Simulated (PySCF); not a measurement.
# From a computed spectrum to the compound

A species of 7 atoms with charge 0 has these harmonic modes (PBE0, small Gaussian bases with core potentials, PySCF 2.14.0):

| cm⁻¹ | km/mol | symmetry |
| --- | --- | --- |
| 72 | 0.0 | a2 |
| 105 | 7.5 | b1 |
| 265 | 32.2 | a1 |
| 317 | 16.8 | b2 |
| 343 | 16.5 | a1 |
| 501 | 45.9 | b1 |
| 527 | 32.0 | a1 |
| 559 | 2.1 | b2 |
| 798 | 81.6 | b2 |
| 860 | 0.0 | a2 |
| 886 | 56.6 | a1 |
| 1187 | 83.5 | b2 |
| 1336 | 458.0 | a1 |
| 1869 | 97.6 | b2 |
| 1887 | 871.0 | a1 |

Problem. Which species is it, and in which structure?

Solution. Dy(ox) (singlet in the valence; each metal's 4f electrons, 10 of them, lie in its core potential, out of spins and levels):
```xyz
7

Dy    0.0000    0.0000   -1.0051
O     1.3105    0.0000    0.7255
O    -1.3105    0.0000    0.7255
C     0.7914    0.0000    1.9395
C    -0.7914    0.0000    1.9395
O     1.4068    0.0000    2.9701
O    -1.4068    0.0000    2.9701
```
Ideal gas at 298.15 K and 1 bar: S = 366.2 J/(mol K), Cp = 94.1 J/(mol K), H − H(0 K) = 19.3 kJ/mol (rigid rotor, harmonic modes, spin degeneracy alone, that of the 4f electrons in the core included). An lcecp potential fixes the number of 4f electrons, so in runs with it no electron can move into or out of that shell; real Dy(II) is rare or takes another configuration.
 The answer isn't unique; the calculation gave this one.

The PySCF run behind this (7 atoms in its input) took 97 s of wall time on 2 threads of Intel Xeon Platinum 8375C (Ice Lake). The host was shared, so the time is rough.
